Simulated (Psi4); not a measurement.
The Psi4 input for 1,4-dioxane in a twist-boat form (the chair is the more stable conformer):
```
memory 2 GB

molecule {
0 1
  C     1.24760208    0.54566382   -0.00331419
  C     0.93082228   -0.85695853    0.50345098
  O    -0.15991025   -1.43150908   -0.19448444
  C    -1.07917808   -0.47111564   -0.68388278
  C    -1.09924628    0.78241036    0.18374599
  O     0.15991025    1.43150908    0.19448444
  H     2.09693148    0.96680557    0.53998539
  H     1.50161800    0.49859197   -1.07264938
  H     1.78470278   -1.52148733    0.35118538
  H     0.70520466   -0.81394478    1.57930603
  H    -0.81802512   -0.19601868   -1.71651940
  H    -2.06088120   -0.95084892   -0.68707632
  H    -1.82075306    1.50553068   -0.20409445
  H    -1.38879754    0.51137149    1.20986274
}

set basis 3-21g

energy('mp3')
print_variables()
```

**Question.** Estimate the nuclear repulsion energy that MP3/3-21G (Psi4) returns for this input.

**Answer.** 264.9418 Eh

**Question.** Give the total energy at the level MP3/3-21G.

**Answer.** -304.7391 Eh

**Question.** What number of basis functions does MP3/3-21G give?

**Answer.** 70

**Question.** What is the computed MP2 correlation energy (MP3/3-21G)?

**Answer.** -0.5950 Eh
